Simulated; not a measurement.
Input for the program:
Input:
```yaml
crystal:
  periodic: [false, false, false]
  atoms:
    - {symbol: F, position_ang: [2.28800819, -0.25131237, -0.03783998]}
    - {symbol: B, position_ang: [1.01482057, -0.12552342, 0.08614484]}
    - {symbol: B, position_ang: [-0.53657336, 0.05826643, 0.01378160]}
    - {symbol: F, position_ang: [-1.15328058, 1.24668203, 0.14170634]}
    - {symbol: F, position_ang: [-1.40042050, -0.95800468, -0.15938105]}
basis:
  gaussian:
    orbitals: STO-3G
magnetization: {spin_polarized: true, initial_magnetization: 1}
correlation: {method: ccsd_t}
accuracy: high
```

Question: What does this run give for the total energy, T1 diagnostic, MP2 correlation energy, number of basis functions, SCF-reference <S^2>?

Answer: 
```
Item                               Result
-------------------------  --------------
total energy               -343.088275 Ha
T1 diagnostic                       0.020
MP2 correlation energy         -0.1260 Eh
number of basis functions              25
SCF-reference <S^2>                 0.756
```
